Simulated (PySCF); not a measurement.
Quadrupole couplings in SMILES [O+]#[C-]->[W](<-[C-]#[O+])(<-[C-]#[O+])(<-[C-]#[O+])(<-[C-]#[O+])<-[C-]#[O+], C6O6W

Geometry:
| atom | x (Å) | y (Å) | z (Å) |
| --- | --- | --- | --- |
| W1 | 0.003 | -0.004 | 0.002 |
| C2 | -0.016 | -0.015 | 2.074 |
| O3 | -0.030 | -0.021 | 3.216 |
| C4 | 0.020 | 0.008 | -2.070 |
| O5 | 0.029 | 0.015 | -3.212 |
| C6 | 2.075 | 0.002 | 0.020 |
| O7 | 3.217 | 0.005 | 0.031 |
| C8 | -2.069 | -0.010 | -0.018 |
| O9 | -3.211 | -0.014 | -0.031 |
| C10 | 0.002 | 2.068 | 0.012 |
| O11 | 0.000 | 3.210 | 0.018 |
| C12 | 0.004 | -2.077 | -0.008 |
| O13 | 0.006 | -3.219 | -0.012 |

Calculated values (PySCF integrals, density fitting): field gradients with picture change, BHandHLYP/pcJ-1 (dyall-v2z on W), 2c X2C, spin–orbit coupling included (SNSO), no solvent, finite nuclei, PBE0-D3(BJ)/def2-SVP geometry.

Quadrupole moments (barn): 17O -0.02558.

**Question.** Give Vzz, the asymmetry η and eQq/h.

**Answer.** 
```tsv
nucleus	atoms	Vzz (au)	η	eQq/h (MHz)
17O	O3/O5/O7/O9/O11/O13	-0.276	0.00	1.66
```

The BHandHLYP/pcJ-1 W:dyall-v2z NMR shielding run behind this (13 atoms in its input) took 39 min of wall time on 2 threads of Arm Neoverse V2, with a peak memory of 4.5 GiB. The host was shared with other jobs, which can slow a run.
